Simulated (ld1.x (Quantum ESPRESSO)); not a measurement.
**Pseudopotential generation for uranium: PAW, PBE, scalar-relativistic.**

ld1.x (Quantum ESPRESSO) 7.5 input, shortened:

```
&input
   title='U', zed=92., rel=1, dft='PBE', iswitch=3,
   config='[Rn] 5f3 6d1.5 7s1.5 7p0'
 /
 &inputp
   pseudotype=3, lpaw=.true., tm=.true., lloc=-1, rcloc=1.45,
   nlcc=.true., rcore=0.85,
   which_augfun='BESSEL', rmatch_augfun=0.95
 /
8
6S  1  0   2.00   0.00  2.40  2.65  0.0
7S  2  0   1.50   0.00  2.40  2.65  0.0
6P  2  1   6.00   0.00  2.60  3.35  0.0
7P  3  1   0.00   0.00  2.60  3.35  0.0
6D  3  2   1.50   0.00  3.20  3.50  0.0
6D  3  2   0.00   1.05  3.20  3.50  0.0
5F  4  3   3.00   0.00  0.95  1.30  0.0
5F  4  3   0.00   0.65  0.95  1.30  0.0
 &test
   configts(1)='5f3 6s2 6p6 6d1.5 7s1.5 7p0'
 /
```

Question: Does the generator finish with these settings?

Answer: Yes, a potential is produced and its reference levels are reproduced.

Question: Does the potential have ghost states?

Answer: Ghost state, extra bound levels that the all-electron valence spectrum of the same l lacks: s at -118.9 eV (p, d not tested). A true bound ghost makes a file unfit for plane-wave use.

Question: Is the overlap operator S = 1 + Σ q|β⟩⟨β| positive definite (Bessel basis up to 400 Ry)?

Answer: No: its lowest eigenvalue is -0.605, in the p channel, so the generalised eigenproblem breaks down once the basis is large enough.

Its largest configuration-test error is +7.3 meV (5f3 6s2 6p6 6d1 7s1 7p0). Test run stopped at test 3 of 7 (negative rho).

Its overlap operator is not positive definite in a basis up to 400 Ry (lowest eigenvalue p -0.61, d -0.45), so the file is unfit for use: the generalised eigenproblem breaks down once the basis is large enough, and its test numbers describe a broken file.

Run time: the run behind this took 2.4 s (wall time) on one thread (processor not recorded).
